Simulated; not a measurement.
`C[Se][Ga]([F])[F]` + `N=C=O` → `O=C=[N][Ga]([F])[F]` + `C[SeH]` at 298.15 K and 1 bar (ligand exchange at a Ga–Se bond).

Program: an electronic-structure code. Geometries: PBE0-D4/def2-TZVP. ΔE: electronic, gas phase. CCSD(T)/CBS is the MP2 limit (def2-TZVPP, def2-QZVPP) plus CCSD(T) − MP2 in def2-TZVPP, frozen cores. This one scheme is used for every species. For Ga, Se outer-core shells are correlated without core-valence functions, which leaves a few kJ/mol of doubt a bond. Scalar relativity is left out up to krypton. Each species was taken in one conformer, which may not be the lowest.

```
              species  CCSD(T)/CBS energy (Eh)  H − E (kJ/mol)  S (J/(mol·K))
  `C[Se][Ga]([F])[F]`              -4564.21286           134.7          398.4
              `N=C=O`               -168.51995            67.5          238.3
`O=C=[N][Ga]([F])[F]`              -2291.56165            67.3          362.6
             `C[SeH]`              -2441.15625           129.5          267.5
```

H − E and S are ideal-gas, rigid-rotor, harmonic terms from PBE0-D4/def2-TZVP, for one conformer and one mirror image of each species. 1 Eh = 2625.50 kJ/mol, R = 8.31446 J/(mol·K).

Q: By hand: ΔE, ΔH, ΔS and ΔG.

A: ΔE = (-2291.56165) + (-2441.15625) − (-4564.21286) − (-168.51995) = 0.01491 Eh = 39.1 kJ/mol. Δ(H − E) = 67.3 + 129.5 − 134.7 − 67.5 = -5.4, so ΔH = 33.7 kJ/mol. ΔS = 362.6 + 267.5 − 398.4 − 238.3 = -6.6 J/(mol·K). ΔG = 33.7 − 298.15 × (-6.6)/1000 = 35.7 kJ/mol.

Q: By hand: the equilibrium constant, and the temperature at which ΔG would vanish if ΔH and ΔS stayed fixed.

A: log₁₀ K = −ΔG/(RT ln 10) = -6.3. ΔH and −TΔS have one sign here, so there is no such temperature.

The number of gas molecules stays the same, so ΔS is small and ΔH decides. A doubt of 5 kJ/mol in ΔE shifts log₁₀ K by 0.9 here. Other conformers and mirror images would add mixing entropy, several J/(mol·K) or more a flexible species. Modes under 60 cm⁻¹, often nearly free rotors, make the harmonic entropy too high. These are equilibria of isolated gas molecules and say nothing of rates. Largest T1 diagnostic: 0.018 (customary marks: 0.02 for closed shells, 0.045 for open ones).

ΔS is within the doubt of such terms, so its sign, and with it that verdict, could turn.

Wall times of runs on species here (4 to 8 atoms): PBE0-D4/def2-TZVPP single point (4 runs), 1.1 to 4.6 s each on 2 to 4 threads; MP2/def2-QZVPP single point (3 runs), 9.5 to 27 s each on 2 to 4 threads; PBE0-D4/def2-TZVP relaxation (4 runs), 9.5 to 43 s each on 2 to 4 threads; CCSD(T)/def2-QZVPP single point, 28 s on 2 threads; PBE0-D4/def2-TZVP vibrational analysis (4 runs), 16 s to 3 min each on 2 to 4 threads; CCSD(T)/def2-TZVPP single point (4 runs), 3.2 s to 5 min each on 2 to 4 threads. The processor was Arm Neoverse V1 (where recorded). Some hosts were shared with other jobs. The program was a development build.
